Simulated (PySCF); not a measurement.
Lowest empty level (eV) of eight silicon and germanium compounds: PBE beside PBE0, computed with PySCF for isolated molecules in the bases named; differences from unrounded values. The eight are the first of their class met in an unordered collection, after screening for sound electronic states; none was chosen by its value. Each molecule has one DFT geometry for both levels.

| molecule | basis | PBE0 | PBE | difference |
|---|---|---|---|---|
| C2H4ClNSi, SMILES Cl[Si@H]1C=NC1 | def2-TZVP | -1.25 | -2.34 | -1.09 |
| CH4ClGeNSi, SMILES Cl[Si@H]1N=[CH][GeH2]1 | def2-TZVP | -1.35 | -2.46 | -1.11 |
| C3H6GeO, SMILES C#CC[O][GeH3] | def2-TZVP | -0.22 | -1.14 | -0.93 |
| CH₅F₂NSi₂, SMILES F[SiH2]/C=N/[SiH2]F | def2-TZVP | -1.98 | -3.00 | -1.03 |
| CH10O2Si3, SMILES [Si@H](O[SiH2][SiH3])(O)C | def2-TZVP | -0.19 | (withheld) | (withheld) |
| C₃H₇ClSi, SMILES C1CC1[SiH2]Cl | def2-TZVP | 0.30 | (withheld) | (withheld) |
| C₃H₇ClSi, SMILES C(/C[SiH3])=C/Cl | def2-TZVP | -0.20 | (withheld) | (withheld) |
| BH6NO2Si, SMILES N[SiH2]B(O)O | def2-TZVP | -0.23 | -1.10 | -0.87 |

**Question.** Some entries are withheld; supply them. (An estimate is asked for; the answer gives what the named calculation found.)

**Answer.** 
- C₃H₇ClSi, SMILES C1CC1[SiH2]Cl, PBE: -0.60
- C₃H₇ClSi, SMILES C1CC1[SiH2]Cl, difference: -0.90
- CH10O2Si3, SMILES [Si@H](O[SiH2][SiH3])(O)C, PBE: -1.06
- CH10O2Si3, SMILES [Si@H](O[SiH2][SiH3])(O)C, difference: -0.86
- C₃H₇ClSi, SMILES C(/C[SiH3])=C/Cl, PBE: -1.17
- C₃H₇ClSi, SMILES C(/C[SiH3])=C/Cl, difference: -0.96

PBE lies below PBE0 in 8 and above it in 0 of the eight; the mean signed difference is -0.97 and the largest -1.11 eV.
